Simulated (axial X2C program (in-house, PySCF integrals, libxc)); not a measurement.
# CaAt⁺: cheaper levels and CCSD(T), with spin–orbit coupling

Calculated with an axial X2C code built on PySCF integrals. Two-component (2c) means X2C with spin–orbit coupling and atomic mean-field two-electron Coulomb and Gaunt terms. Basis: At dyall-cv3z [12s14p10d5f1g], Ca dyall-cv3z [11s12p6d4f] (cores contracted in-house); Gaussian nuclei, density fitting, unrestricted open shells. Masses: At 209.987 u, Ca 39.963 u.

State: Ω = 0 (closed shell); fragments At + Ca+.

```csv
level,Re (Å),ωe (cm⁻¹),De (eV)
PBE0,2.791,256.7,2.36
HF,2.863,248.2,1.07
MP2,2.865,247.1,2.02
CCSD,2.866,245.6,1.95
PBE,2.801,248.0,2.55
```

Correlated methods: 8 electrons correlated (number of frozen shells: At 5 s, 4 p, 3 d, 1 f; Ca 3 s, 2 p), 286 virtual spin orbitals or spinors in MP2, 82 natural virtuals in coupled cluster.

CCSD(T), same Hamiltonian and basis:

Re = 2.868 Å, ωe = 244.8 cm⁻¹, De = 2.03 eV; T1 = 0.010 (Lee–Taylor normalisation).

(1) Give the differences from CCSD(T) in the columns below.

One determinant describes the state; a PBE0 search over occupations chose it and may have missed a lower one. The closed shell is kept restricted, so the energy runs too high when the bond is stretched far. De is counted from the lowest determinant-based energies of the atoms at the same level, without counterpoise correction. CCSD and (T) use frozen natural virtuals with an MP2 correction for the truncation; (T) itself is uncorrected, so its De runs slightly low. Without a current term, density functionals place determinants with orbital angular momentum somewhat too high. The outer-core s and p shells of the metal are frozen in the correlated rows, which leaves out core–valence correlation; for alkali and alkaline-earth bonds that tends to lengthen them. With the outer-core shells frozen, correlated bond lengths of heavy atoms tend to come out a few hundredths of an ångström too long.

## Answers

(1) 

```
level  ΔRe (Å)  Δωe (cm⁻¹)  ΔDe (eV)
 PBE0   -0.077        11.9      0.33
   HF   -0.005         3.4     -0.96
  MP2   -0.003         2.3     -0.01
 CCSD   -0.002         0.8     -0.08
  PBE   -0.067         3.2      0.52
```

Cost: 5 timed runs behind this (inputs of 2 atoms) took 6.7 to 19 s of wall time each (median 12 s), on one thread of Arm Neoverse V2. The hosts were shared with other jobs, which can slow a run.
